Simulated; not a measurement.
The gadolinium ion Gd2+, 62 electrons, occupied as [Xe] 4f7 5d1.

Calculated with a radial shooting solver on a logarithmic mesh with Libxc functionals: scalar-relativistic Kohn-Sham, PBE, spin-polarised, spherical densities, point nucleus; open shells are filled with parallel spins first (spin-orbit coupling, left out, can overturn this in heavy ions).

Energy parts (hartree):
total: -11270.7985
kinetic: 12103.6584
electron-nucleus: -27464.5980
Hartree: 4338.7776
exchange-correlation: -248.6366

Orbitals (lengths in bohr, moments of r in powers of bohr):
| orbital | occ. | eigenvalue (hartree) | <r> |
|---|---|---|---|
| 1s up | 1 | -1841.795 | 0.02190 |
| 1s down | 1 | -1841.795 | 0.02190 |
| 2s up | 1 | -304.4940 | 0.09328 |
| 2s down | 1 | -304.4911 | 0.09327 |
| 2p up | 3 | -270.9996 | 0.08237 |
| 2p down | 3 | -270.9974 | 0.08237 |
| 3s up | 1 | -67.90990 | 0.2445 |
| 3s down | 1 | -67.81335 | 0.2443 |
| 3p up | 3 | -57.53530 | 0.2431 |
| 3p down | 3 | -57.43911 | 0.2428 |
| 3d up | 5 | -43.83731 | 0.2213 |
| 3d down | 5 | -43.76312 | 0.2210 |
| 4s up | 1 | -14.15340 | 0.5529 |
| 4s down | 1 | -13.92692 | 0.5529 |
| 4p up | 3 | -10.73437 | 0.5853 |
| 4p down | 3 | -10.50953 | 0.5854 |
| 4d up | 5 | -6.00628 | 0.6359 |
| 4d down | 5 | -5.78346 | 0.6369 |
| 4f up | 7 | -0.89300 | 0.8501 |
| 4f down | 0 | -0.69158 | 0.8930 |
| 5s up | 1 | -2.37990 | 1.325 |
| 5s down | 1 | -2.25146 | 1.344 |
| 5p up | 3 | -1.54310 | 1.542 |
| 5p down | 3 | -1.44045 | 1.572 |
| 5d up | 1 | -0.57960 | 2.330 |
| 5d down | 0 | -0.51964 | 2.415 |

The highest occupied level is 5d up at -15.772 eV. The configuration is held as typed, so some empty levels lie below it. The density falls to 0.001 e/bohr^3 at r = 3.68 bohr. For comparison, the ionisation energy in NIST's Atomic Spectra Database is 20.54 eV (semi-empirical). In exact Kohn-Sham theory the highest level is minus the ionisation energy, but local and semilocal functionals leave it too shallow, through self-interaction and a potential that decays too fast; potentials with the right tail come closer.

Cost: the run behind this took 0.28 s of wall time on one thread of Arm Neoverse V2. The host was shared with other jobs.
